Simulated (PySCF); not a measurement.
# Two-component Hartree-Fock for Db⁸⁷⁺ (dubnium, charge +87)

Start: [Ar]. Calculated with PySCF 2.14 in an even-tempered Gaussian basis (17 s from 39 bohr⁻², ratio 2.4; 15 p from 51 bohr⁻², ratio 2.4; 4 d from 180 bohr⁻², ratio 2.6; 4 f from 260 bohr⁻², ratio 2.6): generalised Hartree-Fock with the X2C-1e Hamiltonian and a Gaussian nucleus; one run each with spin-orbit coupling (SO) switched off, then screened by Boettger's factors.

```
spinor shell  electrons  ε, spin-free (eV)  ε, screened SO (eV)  weight of nominal j (screened SO)  rms radius, screened SO (bohr)
       1s1/2          2          -170350.0            -170171.0                              1.000                          0.0122
       2s1/2          2           -40334.2             -40280.4                              1.000                          0.0496
       2p1/2          2           -33503.8             -39339.0                              1.000                          0.0409
       2p3/2          4           -33503.8             -31677.6                              1.000                          0.0519
       3s1/2          2           -15779.2             -15763.5                              1.000                           0.122
       3p1/2          2           -13825.5             -15379.5                              1.000                           0.115
```

Problem. Where does 3p3/2 lie, and what is the 3p spin-orbit splitting (screened SO)?

Solution. At -13317.1 eV, 2062.4 eV above 3p1/2.

```
   quantity     spin-free   screened SO
E (hartree)  -29208.67496  -29419.72147
        M_J             0             0
       ⟨J²⟩         0.000         0.000
       ⟨L²⟩         0.000         0.305
       ⟨S²⟩         0.000         0.305
```

Breit and QED terms are absent; they matter most for the inner s and p1/2 levels.

Densities and radii are taken from the X2C orbitals without a picture-change correction, which distorts them close to the nucleus.

Without spin-orbit coupling the j labels of p, d and f shells carry no meaning; the spin-free column gives the mean over the occupied spinors of each nl shell.
